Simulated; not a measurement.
The program was given this input:
Input:
```yaml
crystal:
  periodic: [false, false, false]
  atoms:
    - {symbol: Cl, position_ang: [-0.00000000, -0.00000000, -1.31702698]}
    - {symbol: Ge, position_ang: [0.00000000, 0.00000000, 0.69967058]}
basis:
  gaussian:
    orbitals: def2-TZVPD
hamiltonian:
  xc: hf
total_charge: 1
```

Task: What does this run give for the total energy, number of basis functions?

Result: 
```
Item                                Result
-------------------------  ---------------
total energy               -2534.640725 Ha
number of basis functions              100
```
